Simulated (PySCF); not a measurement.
Someone meant to run CASSCF(10,9)/6-31G (PySCF) on boron oxyfluoride (BFO), singlet, at a GFN2-xTB geometry.

PySCF was given this input:
```python
from pyscf import gto, scf, mcscf
import numpy

mol = gto.Mole()
mol.atom = '''
    F    -0.00000000   -0.00000000   -1.18925586
    B     0.00000000    0.00000000    0.09250322
    O     0.00000000    0.00000000    1.28009833
'''
mol.basis = '6-31g'
mol.verbose = 3
mol.build()

mf = scf.RHF(mol)
mf.kernel()
mc = mcscf.CASSCF(mf, 28, 10)
mc.fix_spin_(ss=0.0)
mc.kernel()
occ = numpy.linalg.eigvalsh(mc.fcisolver.make_rdm1(mc.ci, mc.ncas, mc.nelecas))[::-1]
ss = mc.fcisolver.spin_square(mc.ci, mc.ncas, mc.nelecas)[0]
print('natural occupations', occ.round(4), ' <S^2>', round(ss, 4))
```

What the program printed (banner, timings and long lists left out):

```
converged SCF energy = -198.995368338584
Traceback (most recent call last):
  File "input.py", line 18, in <module>
  File "site-packages/pyscf/mcscf/mc1step.py", line 870, in kernel
  File "site-packages/pyscf/mcscf/casci.py", line 878, in check_sanity
AssertionError
```

**Question.** What went wrong, and how is it mended?

**Answer.** The active space reaches past the basis. The run stops with an error: `AssertionError`. Mend: 9 orbitals.
```diff
 mf.kernel()
-mc = mcscf.CASSCF(mf, 28, 10)
+mc = mcscf.CASSCF(mf, 9, 10)
 mc.fix_spin_(ss=0.0)
```
The mended run converges to -199.11290 Eh.
